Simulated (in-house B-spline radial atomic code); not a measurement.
Checks on a self-consistent run for Md¹³⁺, [Ar] (3d3/2)3 (3d5/2)6 4s2 4p6 4d10 4f14 5s2 5p6 5d10 5f7 6s2 6p2. Method: Dirac-Hartree-Fock, average of the jj configuration, Fermi nucleus of rms radius 5.89206 fm. Calculated with an all-electron radial atomic-structure program (B-spline basis).

```
orbital        q       ε (Eh)    <1/r>         <r²>  small-component weight
  1s1/2        2  -5404.68049  146.356  0.000198895                 0.15893
  2s1/2        2  -1066.31051  37.8897   0.00287736                0.038248
  2p1/2        2  -1031.33005  37.9059   0.00193708                0.038489
  2p3/2        4   -804.90754   25.414   0.00308773                0.031156
  3s1/2        2   -289.19910  13.6574    0.0186085                0.013386
  3p1/2        2   -272.96544  13.5651    0.0165506                 0.01335
  3p3/2        4   -219.09497  10.2593    0.0224594                0.011224
  3d3/2        3   -194.89773  10.1059    0.0168586                0.011006
  3d5/2        6   -184.66487  9.54701    0.0181818                0.010581
  4s1/2        2    -86.60836  5.87345    0.0840213               0.0050594
  4p1/2        2    -79.12211  5.76754    0.0827319               0.0049633
  4p3/2        4    -64.00622  4.65927     0.106817               0.0041869
  4d3/2        4    -52.26083  4.51543     0.103138               0.0040184
  4d5/2        6    -49.63384  4.27666      0.11041               0.0037748
  4f5/2        6    -34.12154  4.03961    0.0983207               0.0034192
  4f7/2        8    -33.45523  3.96845     0.101221               0.0033547
  5s1/2        2    -27.58765  2.66753     0.339342               0.0017603
  5p1/2        2    -24.34078  2.55847     0.359757               0.0016588
  5p3/2        4    -20.30197  2.15156     0.456818               0.0013804
  5d3/2        4    -15.38679  1.96623     0.526914               0.0011959
  5d5/2        6    -14.76715  1.88112     0.562063               0.0011222
  5f5/2        3     -9.18895  1.55622     0.778344              0.00080639
  5f7/2        4     -9.08728  1.53048     0.799512               0.0007863
  6s1/2        2    -10.47690  1.27293      1.30453              0.00058528
  6p1/2  0.66667     -9.35083  1.19801      1.45359              0.00053386
  6p3/2   1.3333     -8.29894  1.03807      1.80216              0.00044251
```

Electron-electron repulsion V_ee = 11641.4344 hartree.

Question: What total energy follows from the eigenvalues?

Answer: The eigenvalues count the repulsion twice, so E = Σqε - V_ee = -23921.751 - 11641.434 = -35563.185 hartree; the run printed -35563.185.

Question: Does the Dirac virial theorem hold?

Answer: For a point nucleus E = -2c²Σq·w, with w the small-component weight. Here Σq·w = 0.94525 and c = 137.0360, so the ratio E/(-2c²Σq·w) is 1.001738; the finite nucleus accounts for the departure from 1.

Question: What diamagnetic shielding (Lamb formula) and susceptibility (Langevin formula) do the radii give?

Answer: σ = (α²/3)Σq<1/r> = 924.396/(3·137.036²) = 16408 ppm, and χ = -0.79199×10⁻⁶·Σq<r²> = -18.85×10⁻⁶ cm³/mol with Σq<r²> = 23.797 bohr². Both are non-relativistic formulas without the paramagnetism of open shells; for so heavy an element the full relativistic shielding is larger by tens of per cent and can be twice as large.

Timing: the run behind this took 1.3 s of wall time on one thread (processor not recorded).
